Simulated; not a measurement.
`C=C[CH2][Al]([F])[F]` + H₂O → `[OH][Al]([F])[F]` + `C=CC` at 298.15 K and 1 bar (formal hydrolysis of the Al–C bond).

Calculated with an electronic-structure code (gas phase, PBE0-D4/def2-TZVP geometries, no zero-point term in ΔE). CBS: MP2 limit from def2 TZ/QZ plus the TZ coupled-cluster correction, frozen cores. This one scheme is used for every species. One conformer a species, not always the lowest.

```
               species  CCSD(T)/CBS energy (Eh)  H − E (kJ/mol)  S (J/(mol·K))
`C=C[CH2][Al]([F])[F]`               -558.91415           219.5          360.8
                   H₂O                -76.37941            66.4          188.7
    `[OH][Al]([F])[F]`               -517.59653            65.4          299.2
                `C=CC`               -117.74610           222.5          264.5
```

H − E and S are ideal-gas, rigid-rotor, harmonic terms from PBE0-D4/def2-TZVP, for one conformer and one mirror image of each species. 1 Eh = 2625.50 kJ/mol, R = 8.31446 J/(mol·K).

By hand: ΔE, ΔH, ΔS and ΔG.

ΔE = (-517.59653) + (-117.74610) − (-558.91415) − (-76.37941) = -0.04907 Eh = -128.8 kJ/mol. Δ(H − E) = 65.4 + 222.5 − 219.5 − 66.4 = 2.0, so ΔH = -126.8 kJ/mol. ΔS = 299.2 + 264.5 − 360.8 − 188.7 = 14.2 J/(mol·K). ΔG = -126.8 − 298.15 × (14.2)/1000 = -131.0 kJ/mol.

By hand: the equilibrium constant, and the temperature at which ΔG would vanish if ΔH and ΔS stayed fixed.

log₁₀ K = −ΔG/(RT ln 10) = 23.0. ΔH and −TΔS have one sign here, so there is no such temperature.

The number of gas molecules stays the same, so ΔS is small and ΔH decides. A doubt of 5 kJ/mol in ΔE shifts log₁₀ K by 0.9 here. Other conformers and mirror images would add mixing entropy, several J/(mol·K) or more a flexible species. These are equilibria of isolated gas molecules and say nothing of rates. Largest T1 diagnostic: 0.013 (customary marks: 0.02 for closed shells, 0.045 for open ones).

Wall times of runs on species here (3 to 11 atoms): PBE0-D4/def2-TZVP relaxation (4 runs), 0.8 to 45 s each; PBE0-D4/def2-TZVP vibrational analysis (4 runs), 0.8 s to 2.7 min each. They ran on 2 to 4 threads of AMD EPYC 7R13 or Arm Neoverse V2 (where recorded). Some hosts were shared, so the times are rough. The program was a development build.
